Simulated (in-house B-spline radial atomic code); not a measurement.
## The americium ion Am⁺: [Rn] (5f5/2)6 (5f7/2)1 (11d3/2)1 (an excited or competing configuration)

All numbers are computed (Dirac-Hartree-Fock, average of the jj configuration; Fermi nucleus of rms radius 5.9048 fm) with an all-electron radial atomic-structure program (B-spline basis), not measured.

Z_r = [3n² - l(l+1)]/(2<r>); Z_e = n√(-2ε); the last column is Slater's effective charge. Values are occupation-weighted means over j. An effective charge above Z reflects the relativistic contraction of the inner shells.

```json
{"shell": "1s", "electrons": "2", "ε (eV)": "-125920", "<r> (bohr)": "0.01302", "Z_r": "115.25", "Z_e": "96.20", "Slater": "94.70"}
{"shell": "2s", "electrons": "2", "ε (eV)": "-24011", "<r> (bohr)": "0.05377", "Z_r": "111.58", "Z_e": "84.02", "Slater": "90.85"}
{"shell": "2p", "electrons": "6", "ε (eV)": "-20156", "<r> (bohr)": "0.05047", "Z_r": "99.08", "Z_e": "76.98", "Slater": "90.85"}
{"shell": "3s", "electrons": "2", "ε (eV)": "-6219.1", "<r> (bohr)": "0.1401", "Z_r": "96.37", "Z_e": "64.14", "Slater": "83.75"}
{"shell": "3p", "electrons": "6", "ε (eV)": "-5125.6", "<r> (bohr)": "0.1441", "Z_r": "86.74", "Z_e": "58.23", "Slater": "83.75"}
{"shell": "3d", "electrons": "10", "ε (eV)": "-4038.9", "<r> (bohr)": "0.133", "Z_r": "78.95", "Z_e": "51.69", "Slater": "73.85"}
{"shell": "4s", "electrons": "2", "ε (eV)": "-1668.7", "<r> (bohr)": "0.3036", "Z_r": "79.04", "Z_e": "44.30", "Slater": "67.25"}
{"shell": "4p", "electrons": "6", "ε (eV)": "-1301.3", "<r> (bohr)": "0.3255", "Z_r": "70.66", "Z_e": "39.12", "Slater": "67.25"}
{"shell": "4d", "electrons": "10", "ε (eV)": "-891.67", "<r> (bohr)": "0.3396", "Z_r": "61.84", "Z_e": "32.38", "Slater": "55.85"}
{"shell": "4f", "electrons": "14", "ε (eV)": "-488.41", "<r> (bohr)": "0.3336", "Z_r": "53.95", "Z_e": "23.97", "Slater": "44.45"}
{"shell": "5s", "electrons": "2", "ε (eV)": "-398.54", "<r> (bohr)": "0.6313", "Z_r": "59.40", "Z_e": "27.06", "Slater": "37.35"}
{"shell": "5p", "electrons": "6", "ε (eV)": "-279.08", "<r> (bohr)": "0.7053", "Z_r": "51.75", "Z_e": "22.65", "Slater": "37.35"}
{"shell": "5d", "electrons": "10", "ε (eV)": "-139.31", "<r> (bohr)": "0.8304", "Z_r": "41.55", "Z_e": "16.00", "Slater": "23.85"}
{"shell": "6s", "electrons": "2", "ε (eV)": "-73.181", "<r> (bohr)": "1.417", "Z_r": "38.11", "Z_e": "13.92", "Slater": "11.30"}
{"shell": "6p", "electrons": "6", "ε (eV)": "-42.056", "<r> (bohr)": "1.73", "Z_r": "30.63", "Z_e": "10.55", "Slater": "11.30"}
{"shell": "5f", "electrons": "7", "ε (eV)": "-21.586", "<r> (bohr)": "1.287", "Z_r": "24.47", "Z_e": "6.30", "Slater": "14.90"}
{"shell": "11d", "electrons": "1", "ε (eV)": "-0.93384", "<r> (bohr)": "42.33", "Z_r": "4.22", "Z_e": "2.88", "Slater": "2.00"}
```

The least bound orbital is 11d3/2 at -0.9338 eV, and it is also the most diffuse (<r> = 42.33 bohr).

For the 1s electron the small component carries 13.7 % of the norm, the zero-frequency Breit interaction raises the level by 572 eV, self-energy by 399.4 eV, and vacuum polarisation lowers it by 104.4 eV.

Timing: the calculation behind this took 5.8 s on one thread (processor not recorded).
